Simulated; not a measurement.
Cf10+, 88 electrons, occupied as [Hg] 5f6 6p2 (the NIST ground configuration). Calculated with a radial shooting solver on a logarithmic mesh with Libxc functionals: Dirac Kohn-Sham, relativistic LDA (MacDonald-Vosko exchange, VWN5 correlation), spin-unpolarised, spherical densities, finite nucleus; open shells fill j = l - 1/2 first; Fermi nuclear charge, rms radius 5.84 fm (estimated from 0.836 A^(1/3) + 0.57 fm).

Spin-orbit splittings of the eigenvalues, e(l+1/2) - e(l-1/2), with zeta = 2 splitting/(2l+1) and mean radii in bohr:

shell  occ.  splitting (eV)  zeta (eV)  <r> j=l-1/2  <r> j=l+1/2
2p        6            5177       3451      0.04124      0.05225
3p        6            1214      809.5       0.1255       0.1452
3d       10           238.6      95.46       0.1246       0.1303
4p        6           327.4      218.2       0.2868       0.3248
4d       10           59.17      23.67       0.3186       0.3297
4f       14           16.31      4.660       0.3130       0.3183
5p        6           84.75      56.50       0.6076       0.6855
5d       10           13.00      5.200       0.7457       0.7708
5f        6           2.267     0.6477       0.9597       0.9749
6p        2           19.77      13.18        1.279        1.424

Cost: the run behind this took 0.18 s of wall time on one thread (processor not recorded).
